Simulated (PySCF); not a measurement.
## Correlation energy of Rn²⁺ (radon, charge +2)

[Xe] 4f14 5d10 6s1 6p4 6d1, one real determinant (an excited configuration). All numbers are calculated (PySCF 2.14, the spin-free X2C one-electron Hamiltonian (Gaussian nucleus), in x2c-TZVPPall with one added diffuse shell each of s, p, d, f type (12s8p7d4f, 99 functions)). Frozen: [Xe] 4f14 5d10; 6 electrons correlated.

MP2 pair energies summed by pair of shells (mhartree):

| pair | energy | share (%) |
| --- | --- | --- |
| 6p-6p | -49.43 | 67.2 |
| 6p-6d | -16.02 | 21.8 |
| 6s-6p | -7.30 | 9.9 |
| 6s-6d | -0.81 | 1.1 |

Total MP2 correlation energy: -73.56 mhartree.

Same-spin part -20.13 and opposite-spin part -53.43 mhartree; SCS-MP2 scales them by 1/3 and 6/5 to -70.82 mhartree.

The reference is one real determinant that mixes LS terms of this configuration.

Spin-orbit coupling is strong in this species, so the high-spin LS determinant is a model state.
